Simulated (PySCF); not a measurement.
Isomers of C5H7FSi2.

All values: CAM-B3LYP/def2-SVPD (PySCF) at GFN2-xTB geometries, gas phase, one conformer each. Core orbitals are frozen in the response; Δα² is half the sum of the squared differences of the principal polarisabilities.

(1) Rank by HOMO–LUMO gap, lowest first.
A. `C(#CC)[SiH2]C#C[SiH2]F`
B. `[CH:1]#[C:2][C@@H:3]1[SiH2:4][SiH2:5][CH:6]=[C:7]1[F:8]` with C2–C3–Si4–Si5 -104°, C3–Si4–Si5–C6 -11°, Si4–Si5–C6–C7 7°, C2–C3–C7–C6 105°
C. `[CH:1]#[C:2][SiH2:3][SiH2:4][C:5]#[C:6][CH2:7][F:8]` with C2–Si3–Si4–C5 180°
D. `FCC#C[SiH2]C#C[SiH3]`

(2) Rank by dipole moment, highest first.
A. `[CH:1]#[C:2][SiH2:3][SiH2:4][C:5]#[C:6][CH2:7][F:8]` with C2–Si3–Si4–C5 180°
B. `FCC#C[SiH2]C#C[SiH3]`
C. `F[SiH2]C#C[SiH2]C#CC`

(3) Rank by polarisability anisotropy Δα, highest first.
A. `[CH:1]#[C:2][SiH2:3][SiH2:4][C:5]#[C:6][CH2:7][F:8]` with C2–Si3–Si4–C5 180°
B. `FCC#C[SiH2]C#C[SiH3]`
C. `[CH:1]#[C:2][C@@H:3]1[SiH2:4][SiH2:5][CH:6]=[C:7]1[F:8]` with C2–C3–Si4–Si5 -104°, C3–Si4–Si5–C6 -11°, Si4–Si5–C6–C7 7°, C2–C3–C7–C6 105°

## Answers

(1) A (9.18 eV), B (9.35 eV), C (9.53 eV), D (9.66 eV).

(2) C (3.40 D), B (1.97 D), A (1.74 D).

(3) A (11.64 Å³), B (8.97 Å³), C (4.82 Å³).

All values together:

```json
{"SMILES": "CC#C[SiH2]C#C[SiH2]F", "μ (D)": "3.40", "HOMO (eV)": "-9.23", "LUMO (eV)": "-0.05", "α (Å³)": "16.36", "Δα (Å³)": "8.86"}
{"SMILES": "FCC#C[SiH2]C#C[SiH3]", "μ (D)": "1.97", "HOMO (eV)": "-9.46", "LUMO (eV)": "0.20", "α (Å³)": "16.87", "Δα (Å³)": "8.97"}
{"SMILES": "C#C[C@@H]1[SiH2][SiH2]C=C1F", "μ (D)": "1.72", "HOMO (eV)": "-8.87", "LUMO (eV)": "0.48", "α (Å³)": "15.92", "Δα (Å³)": "4.82"}
{"SMILES": "C#C[SiH2][SiH2]C#CCF", "μ (D)": "1.74", "HOMO (eV)": "-9.21", "LUMO (eV)": "0.32", "α (Å³)": "17.08", "Δα (Å³)": "11.64"}
```

Conformers: `[CH:1]#[C:2][C@@H:3]1[SiH2:4][SiH2:5][CH:6]=[C:7]1[F:8]` with C2–C3–Si4–Si5 -104°, C3–Si4–Si5–C6 -11°, Si4–Si5–C6–C7 7°, C2–C3–C7–C6 105°; `[CH:1]#[C:2][SiH2:3][SiH2:4][C:5]#[C:6][CH2:7][F:8]` with C2–Si3–Si4–C5 180°.

Time and hardware: 4 timed runs behind this (TDDFT CAM-B3LYP/def2-SVPD; inputs of 15 atoms) took 50 s to 1.9 min of wall time each, on one thread of Arm Neoverse N1 or Arm Neoverse V2. The hosts were shared with other jobs.
